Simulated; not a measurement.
**Nudged elastic band run: SiB9H2N9**

The input (input.yaml):

```yaml
crystal:
  lattice:
    - [7.53, 0.0, 0.0]
    - [-3.765, 6.521171, 0.0]
    - [0.0, 0.0, 12.0]
  atoms:
    - { symbol: B, position: [0.0094857, 0.00856908, 0.078457] }
    - { symbol: "N", position: [0.23162523, 0.1200205, 0.07898864] }
    - { symbol: B, position: [0.00959708, 0.34201019, 0.07939993] }
    - { symbol: "N", position: [0.23157898, 0.45323699, 0.07709017] }
    - { symbol: B, position: [0.00930543, 0.67547894, 0.08002729] }
    - { symbol: "N", position: [0.23162142, 0.78644725, 0.08095575] }
    - { symbol: B, position: [0.3393582, 0.00739712, 0.08856534] }
    - { symbol: "N", position: [0.56502108, 0.11979064, 0.10103768] }
    - { symbol: B, position: [0.34262595, 0.34215109, 0.07847475] }
    - { symbol: "N", position: [0.56477661, 0.45318852, 0.07872901] }
    - { symbol: B, position: [0.34275362, 0.67521769, 0.07943568] }
    - { symbol: "N", position: [0.5649114, 0.786016, 0.07918192] }
    - { symbol: B, position: [0.67820143, 0.00671245, 0.08936431] }
    - { symbol: "N", position: [0.89884006, 0.11991019, 0.07887421] }
    - { symbol: B, position: [0.67733078, 0.34542741, 0.08833269] }
    - { symbol: "N", position: [0.89828451, 0.45310569, 0.08111454] }
    - { symbol: B, position: [0.67624234, 0.67533879, 0.07846212] }
    - { symbol: "N", position: [0.89837758, 0.78641784, 0.07946474] }
    - { symbol: Si, position: [0.58703712, 0.09866485, 0.28734393] }
    - { symbol: H, position: [0.35702946, 0.02564455, 0.29236922] }
    - { symbol: H, position: [0.64771242, 0.32560372, 0.29283048] }
basis:
  ecutwfc: 420.0
kpoints:
  mp_grid: { grid: [2, 2, 1] }
hamiltonian:
  xc: pbe
  pseudopotentials: { kind: paw, paw: { folder: soft_1 } }
scf:
  occupations: { method: gaussian, width: 0.02 }
  lower_state_search: "off"
neb:
  images: 7
  f_tol: 0.05
  initial_path: idpp
  max_iterations: 26
  final_atoms:
    - { symbol: B, position: [0.00830043, 0.00594867, 0.07172839] }
    - { symbol: "N", position: [0.23026005, 0.11730332, 0.07233051] }
    - { symbol: B, position: [0.0087567, 0.33956723, 0.07175619] }
    - { symbol: "N", position: [0.23085816, 0.45062255, 0.07042763] }
    - { symbol: B, position: [0.00830009, 0.67275545, 0.07174224] }
    - { symbol: "N", position: [0.2302695, 0.78335889, 0.07239183] }
    - { symbol: B, position: [0.33777225, 0.00409591, 0.08265166] }
    - { symbol: "N", position: [0.56401209, 0.11719412, 0.0941566] }
    - { symbol: B, position: [0.34163678, 0.33941795, 0.07275714] }
    - { symbol: "N", position: [0.56402811, 0.45052383, 0.07441368] }
    - { symbol: B, position: [0.34164981, 0.67260805, 0.07272829] }
    - { symbol: "N", position: [0.56402418, 0.78385522, 0.07429073] }
    - { symbol: B, position: [0.6772855, 0.00479125, 0.08168892] }
    - { symbol: "N", position: [0.89761945, 0.11742616, 0.07216086] }
    - { symbol: B, position: [0.67730181, 0.34287669, 0.08164734] }
    - { symbol: "N", position: [0.89761595, 0.45058186, 0.07210317] }
    - { symbol: B, position: [0.67536382, 0.67287475, 0.07330077] }
    - { symbol: "N", position: [0.89722594, 0.78380834, 0.07266932] }
    - { symbol: Si, position: [0.52096717, 0.0955767, 0.28026262] }
    - { symbol: H, position: [0.68017001, 0.02555501, 0.28580228] }
    - { symbol: H, position: [0.68357927, 0.32370149, 0.28615644] }
  order_check: true
```

Run as:

```bash
$ dft run input.yaml --threads 1 --pin off --max-ram 3072MiB --backend cpu --events-out ev --progress --plain --runs-dir out
```

Output, in part (warnings, iteration lines):

```
NEB end point (image 0): max|allowed force component| = 2.821e-2 eV/Å (the criterion of neb.relax_end_points is 1.000e-2)
NEB end point (image 8): max|allowed force component| = 1.818e-2 eV/Å (the criterion of neb.relax_end_points is 1.000e-2)
NEB iter   1: max|band force component| = 2.247e0 eV/Å  barrier→ = 2.0025 eV  barrier← = 2.0027 eV  Δτ_max = 0.2000 Å  (90 SCF iters)
NEB iter   2: max|band force component| = 1.477e0 eV/Å  barrier→ = 1.7188 eV  barrier← = 1.7190 eV  Δτ_max = 0.2000 Å  (54 SCF iters)
NEB iter   3: max|band force component| = 4.723e-1 eV/Å  barrier→ = 1.5785 eV  barrier← = 1.5787 eV  CI = image 4  Δτ_max = 0.0642 Å  (52 SCF iters)
NEB iter   4: max|band force component| = 2.484e-1 eV/Å  barrier→ = 1.5647 eV  barrier← = 1.5648 eV  CI = image 4  Δτ_max = 0.0790 Å  (48 SCF iters)
NEB iter   5: max|band force component| = 1.382e-1 eV/Å  barrier→ = 1.5582 eV  barrier← = 1.5584 eV  CI = image 4  Δτ_max = 0.0257 Å  (48 SCF iters)
NEB iter   6: max|band force component| = 4.000e-2 eV/Å  barrier→ = 1.5575 eV  barrier← = 1.5577 eV  CI = image 4  CI's point: of higher order  Δτ_max = 0.2000 Å  (385 SCF iters)
NEB iter   7: max|band force component| = 1.197e0 eV/Å  barrier→ = 1.5512 eV  barrier← = 1.5514 eV  CI = image 4  Δτ_max = 0.0560 Å  (50 SCF iters)
NEB iter   8: max|band force component| = 3.569e-1 eV/Å  barrier→ = 1.5420 eV  barrier← = 1.5421 eV  CI = image 4  Δτ_max = 0.1543 Å  (48 SCF iters)
[... lines left out ...]
```

It converged. The band force fell under the threshold earlier too, but the program's further tests of the path sent the band on. Neighbouring images differ by up to 1.2 eV, so the band resolves the path poorly. By the program's own check the climbing image is of a kind that is not told: the force calls were inconclusive, a negative curvature could not be distinguished from the path's own, the only one lies far off the path, or fixed occupations may fill a level only in part (lowest curvatures found: -10.96 and 0.19 eV/Å²). Limits of this set-up: slab without dipole correction, no dispersion correction for a molecule that may bind weakly.

Final band:

| image | path coordinate (Å) | energy (eV) |
| --- | --- | --- |
| 0 | 0.00 | 0.00 |
| 1 | 0.67 | 0.02 |
| 2 | 1.34 | 0.06 |
| 3 | 2.01 | 0.19 |
| 4 | 2.68 | 1.44 |
| 5 | 3.25 | 0.57 |
| 6 | 3.82 | 0.17 |
| 7 | 4.39 | 0.04 |
| 8 | 4.96 | 0.00 |

Run time: 27 min on 1 thread of Arm Neoverse V2, on a shared host, peak memory 1.1 GiB.
